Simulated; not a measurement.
Values are calculated unless marked as measured or tabulated.
The polonium ion Po+, configuration [Hg] 6p3 (the NIST ground configuration). Level of theory: scalar-relativistic Kohn-Sham, LDA (Slater exchange, VWN5 correlation), spin-polarised, spherical densities, finite nucleus; open shells are filled with parallel spins first (spin-orbit coupling, left out, can overturn this in heavy ions); Fermi nuclear charge, rms radius 5.5628 fm (a radial shooting solver on a logarithmic mesh with Libxc functionals).

Normalised radial functions P(r) = r R(r), r in bohr:

| r | 5p up | 5p down |
|---|---|---|
| 0.00202 | 0.0105 | 0.0105 |
| 0.002738 | 0.0171 | 0.0171 |
| 0.003711 | 0.0278 | 0.0278 |
| 0.005029 | 0.0447 | 0.0447 |
| 0.006815 | 0.0707 | 0.0707 |
| 0.009237 | 0.1092 | 0.1093 |
| 0.01252 | 0.1628 | 0.1629 |
| 0.01697 | 0.2297 | 0.2298 |
| 0.02299 | 0.2984 | 0.2985 |
| 0.03116 | 0.3398 | 0.3400 |
| 0.04223 | 0.3046 | 0.3048 |
| 0.05724 | 0.1416 | 0.1416 |
| 0.07757 | -0.1461 | -0.1462 |
| 0.1051 | -0.4230 | -0.4232 |
| 0.1425 | -0.4279 | -0.4281 |
| 0.1931 | -0.0036 | -0.0036 |
| 0.2617 | 0.5616 | 0.5620 |
| 0.3547 | 0.6203 | 0.6206 |
| 0.4807 | -0.0854 | -0.0855 |
| 0.6514 | -0.9623 | -0.9629 |
| 0.8829 | -1.2310 | -1.2317 |
| 1.197 | -0.8454 | -0.8455 |
| 1.622 | -0.3480 | -0.3460 |
| 2.198 | -0.0836 | -0.0818 |
| 2.979 | -0.0105 | -0.0100 |
| 4.037 | -0.0006 | -0.0005 |
| 5.471 | 0.0000 | 0.0000 |
| 7.414 | 0.0000 | 0.0000 |

5p up: eigenvalue -114.84 eV, 3 radial nodes at r = 0.0672, 0.193, 0.467 bohr, <r> = 0.921 bohr, 90 % of the charge inside 1.32 bohr. 5p down: eigenvalue -114.67 eV, 3 radial nodes at r = 0.0672, 0.193, 0.467 bohr, <r> = 0.920 bohr, 90 % of the charge inside 1.32 bohr.

Run time: the calculation behind this took 0.27 s on one thread (processor not recorded).
